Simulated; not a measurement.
`[CH3][In]([OH])[Cl]`. The species carries charge 0 and has multiplicity 1. In takes the def2 core potential.

| atom | x (Å) | y (Å) | z (Å) |
| --- | --- | --- | --- |
| C1 | 0.152 | 1.028 | 0.890 |
| In2 | -0.191 | -0.774 | -0.195 |
| O3 | 0.006 | -1.143 | -2.128 |
| Cl4 | -0.905 | -2.730 | 0.845 |
| H5 | -0.404 | 1.845 | 0.430 |
| H6 | -0.174 | 0.890 | 1.919 |
| H7 | 1.216 | 1.264 | 0.870 |
| H8 | 0.300 | -0.380 | -2.632 |

(1) What are the harmonic wavenumbers in cm⁻¹ at PBE0-D4/def2-TZVP (finite differences of forces, unscaled)? (Best estimate.)

Results:

(1) Computed: 23i, 94, 122, 128, 298, 359, 516, 607, 724, 744, 804, 1196, 1447, 1451, 3074, 3169, 3185, 3889.

Wall-clock time of a run on this molecule: PBE0-D4/def2-TZVP vibrational analysis, 39 s. It ran on 4 threads of AMD EPYC 9R45. Shared host; development build.
